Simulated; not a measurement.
Molecular dynamics of Al₁₆HCl

input.yaml

```yaml
accuracy: low
crystal:
  lattice:
    - [5.727565, 0.0, 0.0]
    - [2.863782, 4.960217, 0.0]
    - [0.0, 0.0, 22.014806]
  atoms:
    - { symbol: Al, position: [0.0, 0.0, 0.045424] }
    - { symbol: Al, position: [0.5, 0.0, 0.045424] }
    - { symbol: Al, position: [0.0, 0.5, 0.045424] }
    - { symbol: Al, position: [0.5, 0.5, 0.045424] }
    - { symbol: Al, position: [0.1666667, 0.1666667, 0.1516374] }
    - { symbol: Al, position: [0.6666667, 0.1666667, 0.1516374] }
    - { symbol: Al, position: [0.1666667, 0.6666667, 0.1516374] }
    - { symbol: Al, position: [0.6666667, 0.6666667, 0.1516374] }
    - { symbol: Al, position: [-0.1666667, 0.3333333, 0.2578509] }
    - { symbol: Al, position: [0.3333333, 0.3333333, 0.2578509] }
    - { symbol: Al, position: [-0.1666667, 0.8333333, 0.2578509] }
    - { symbol: Al, position: [0.3333333, 0.8333333, 0.2578509] }
    - { symbol: Al, position: [0.0, 0.0, 0.3640643] }
    - { symbol: Al, position: [0.5, 0.0, 0.3640643] }
    - { symbol: Al, position: [0.0, 0.5, 0.3640643] }
    - { symbol: Al, position: [0.5, 0.5, 0.3640643] }
    - { symbol: Cl, position: [0.6668869, 0.679937, 0.6071314] }
    - { symbol: H, position: [0.7206598, 0.8573227, 0.6275722] }
basis:
  ecutwfc: 420.0
kpoints:
  mp_grid: { grid: [2, 2, 1] }
hamiltonian:
  xc: pbesol
  pseudopotentials: { kind: paw, paw: { folder: soft_1 } }
scf:
  occupations: { method: fermi_dirac, width: 0.15 }
  lower_state_search: "off"
md:
  timestep: 0.5
  n_steps: 450
  ensemble: nve
  initial_velocities: zero
  seed: 132539
  initial_site_velocities:
    - { site: 16, velocity: [0.0, 0.0, -0.014551] }
    - { site: 17, velocity: [0.0, 0.0, -0.014551] }
  constraints: [{ sites: [0, 1, 2, 3] }]
```

Run as:

```bash
$ dft run input.yaml --threads 1 --pin off --max-ram 3072MiB --backend cpu --events-out ev --progress --plain --runs-dir out
```

It starts from an unrelaxed structure (largest force component 0.51 eV/Å).

Output, in part (step lines):

```
md step     0: t =     0.00 fs  T =   221.1 K  F+E_penalty+E_count = -9464.67735054 eV  E_kin = 0.400025 eV  conserved = -9464.27732545 eV  (12 SCF iters)
md step     1: t =     0.50 fs  T =   221.2 K  F+E_penalty+E_count = -9464.67759194 eV  E_kin = 0.400265 eV  conserved = -9464.27732732 eV  (6 SCF iters)
md step     2: t =     1.00 fs  T =   221.5 K  F+E_penalty+E_count = -9464.67818030 eV  E_kin = 0.400848 eV  conserved = -9464.27733231 eV  (5 SCF iters)
md step     3: t =     1.50 fs  T =   222.0 K  F+E_penalty+E_count = -9464.67903752 eV  E_kin = 0.401699 eV  conserved = -9464.27733886 eV  (6 SCF iters)
md step     4: t =     2.00 fs  T =   222.5 K  F+E_penalty+E_count = -9464.68006082 eV  E_kin = 0.402716 eV  conserved = -9464.27734496 eV  (6 SCF iters)
md step     5: t =     2.50 fs  T =   223.1 K  F+E_penalty+E_count = -9464.68115401 eV  E_kin = 0.403805 eV  conserved = -9464.27734879 eV  (3 SCF iters)
md step     6: t =     3.00 fs  T =   223.7 K  F+E_penalty+E_count = -9464.68225553 eV  E_kin = 0.404906 eV  conserved = -9464.27734936 eV  (3 SCF iters)
md step     7: t =     3.50 fs  T =   224.4 K  F+E_penalty+E_count = -9464.68335468 eV  E_kin = 0.406008 eV  conserved = -9464.27734664 eV  (2 SCF iters)
[... lines left out ...]
md step   449: t =   224.50 fs  T =   113.6 K  F+E_penalty+E_count = -9464.48285420 eV  E_kin = 0.205540 eV  conserved = -9464.27731391 eV  (2 SCF iters)
md step   450: t =   225.00 fs  T =   112.4 K  F+E_penalty+E_count = -9464.48065494 eV  E_kin = 0.203341 eV  conserved = -9464.27731346 eV  (7 SCF iters)
```

The steps, from the saved trajectory:

| time (fs) | T (K) | potential energy less start (eV) | conserved less start (meV/atom) |
| --- | --- | --- | --- |
| 0 | 221 | 0.000 | 0.00 |
| 7.5 | 233 | -0.022 | 0.00 |
| 15 | 262 | -0.075 | 0.00 |
| 22.5 | 295 | -0.134 | 0.00 |
| 30 | 316 | -0.172 | 0.00 |
| 37.5 | 312 | -0.164 | 0.00 |
| 45 | 282 | -0.111 | 0.00 |
| 52.5 | 249 | -0.051 | 0.00 |
| 60 | 241 | -0.037 | 0.00 |
| 67.5 | 267 | -0.083 | 0.00 |
| 75 | 309 | -0.158 | 0.00 |
| 82.5 | 338 | -0.211 | 0.00 |
| 90 | 337 | -0.210 | 0.00 |
| 97.5 | 311 | -0.163 | 0.00 |
| 105 | 279 | -0.106 | 0.00 |
| 112.5 | 261 | -0.073 | 0.00 |
| 120 | 267 | -0.083 | 0.00 |
| 127.5 | 296 | -0.136 | 0.00 |
| 135 | 334 | -0.205 | 0.00 |
| 142.5 | 358 | -0.249 | 0.00 |
| 150 | 351 | -0.234 | 0.00 |
| 157.5 | 312 | -0.164 | 0.00 |
| 165 | 266 | -0.081 | 0.00 |
| 172.5 | 244 | -0.042 | 0.00 |
| 180 | 258 | -0.066 | 0.00 |
| 187.5 | 286 | -0.118 | 0.00 |
| 195 | 296 | -0.136 | 0.00 |
| 202.5 | 272 | -0.092 | 0.00 |
| 210 | 215 | 0.012 | 0.00 |
| 217.5 | 151 | 0.128 | 0.00 |
| 225 | 112 | 0.197 | 0.00 |

The run went to its last step. The conserved energy stayed within 0.0028 meV per atom of its start (net change 0.00067 meV per atom), so the integration is sound. A run of 0.23 ps of so small a system gives no equilibrium averages. Limits of this set-up: coarse k mesh, slab without dipole correction, no dispersion correction for a molecule that may bind weakly, PAW files made for another functional, low accuracy level.

Mean squared displacements from the first frame to the last: Al 0.06 Å², Cl 9.53 Å², H 21.86 Å².

Last frame:

```xyz
18
Lattice="5.7276 0.0000 0.0000 2.8638 4.9602 0.0000 0.0000 0.0000 22.0148" Properties=species:S:1:pos:R:3
Al 0.000 0.000 1.000
Al 2.864 0.000 1.000
Al 1.432 2.480 1.000
Al 4.296 2.480 1.000
Al 1.435 0.829 3.152
Al 4.291 0.826 3.150
Al 2.861 3.303 3.152
Al 5.729 3.308 3.138
Al -0.003 1.651 5.432
Al 2.861 1.653 5.434
Al 1.435 4.135 5.439
Al 4.292 4.134 5.434
Al -0.019 -0.015 7.730
Al 2.848 0.025 7.603
Al 1.455 2.450 7.583
Al 4.281 2.463 7.607
Cl 5.792 3.421 10.279
H 6.639 3.618 9.184
```

The run took 29 min on 1 thread of Arm Neoverse V2, on a shared host, peak memory 0.69 GiB.
